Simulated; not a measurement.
The numbers below are computed, except where a source is named.
All-electron atom: Mc II in [Rn] 5f14 6d10 7s2 7p2 (not the ground configuration).

Code: a radial shooting solver on a logarithmic mesh with Libxc functionals. Model: scalar-relativistic Kohn-Sham, PBE, spin-polarised, spherical densities, finite nucleus; open shells are filled with parallel spins first (spin-orbit coupling, left out, can overturn this in heavy ions); Fermi nuclear charge, rms radius 6.1 fm (estimated from 0.836 A^(1/3) + 0.57 fm).

Energy parts (Ry):
part                        energy
total                 -100852.5777
kinetic                136861.2401
electron-nucleus      -271720.7854
Hartree                 35443.7799
exchange-correlation    -1436.8123

Orbitals (lengths in bohr, moments of r in powers of bohr; r(90%) holds 90 % of the orbital's charge):
orbital  occ.  eigenvalue (Ry)      <r^4>  r(90%)       <r>
1s up       1        -15204.00  5.218e-08  0.0179  0.009300
1s down     1        -15204.00  5.218e-08  0.0179  0.009300
2s up       1        -3138.539  6.221e-06  0.0621   0.03910
2s down     1        -3138.538  6.221e-06  0.0621   0.03910
2p up       3        -2309.825  8.049e-06  0.0662   0.04012
2p down     3        -2309.824  8.049e-06  0.0662   0.04012
3s up       1        -847.5345  0.0002233   0.152    0.1025
3s down     1        -847.5337  0.0002233   0.152    0.1025
3p up       3        -627.3451  0.0003484   0.170    0.1131
3p down     3        -627.3444  0.0003484   0.170    0.1131
3d up       5        -501.2097  0.0002846   0.162    0.1048
3d down     5        -501.2091  0.0002846   0.162    0.1048
4s up       1        -246.1483   0.004149   0.313    0.2186
4s down     1        -246.1473   0.004149   0.313    0.2186
4p up       3        -175.0047   0.007015   0.357    0.2478
4p down     3        -175.0038   0.007015   0.357    0.2478
4d up       5        -127.0805   0.008562   0.377    0.2562
4d down     5        -127.0795   0.008562   0.377    0.2562
4f up       7        -83.61668   0.007643   0.368    0.2425
4f down     7        -83.61573   0.007643   0.368    0.2425
5s up       1        -66.27310    0.05871   0.603    0.4293
5s down     1        -66.27130    0.05871   0.603    0.4293
5p up       3        -42.43673     0.1105   0.707    0.5004
5p down     3        -42.43511     0.1104   0.707    0.5004
5d up       5        -24.79536     0.1858   0.808    0.5623
5d down     5        -24.79326     0.1858   0.808    0.5622
5f up       7         -8.78370     0.4014   0.980    0.6557
5f down     7         -8.78076     0.4012   0.980    0.6556
6s up       1        -13.52312     0.9481    1.21    0.8616
6s down     1        -13.51828     0.9482    1.21    0.8616
6p up       3         -6.86739      2.408    1.53     1.077
6p down     3         -6.86311      2.395    1.53     1.077
6d up       5         -2.15822      9.801    2.17     1.470
6d down     5         -2.13673      9.317    2.14     1.457
7s up       1         -1.92281      31.90    2.93     2.039
7s down     1         -1.85658      30.54    2.89     2.016
7p up       2         -0.82326      156.6    4.37     2.987
7p down     0         -0.72339      157.2    4.37     2.982

The highest occupied level is 7p up at -11.201 eV. The density falls to 0.001 e/bohr^3 at r = 4.44 bohr. The electron density at the nucleus is 5.385e+07 e/bohr^3 (large components only). Summed over all electrons, <r^2> = 78.33 bohr^2, which gives a Langevin (diamagnetic) susceptibility term of -62 x 10^-6 cm^3/mol.

The run behind this took 0.3 s on one thread (processor not recorded).
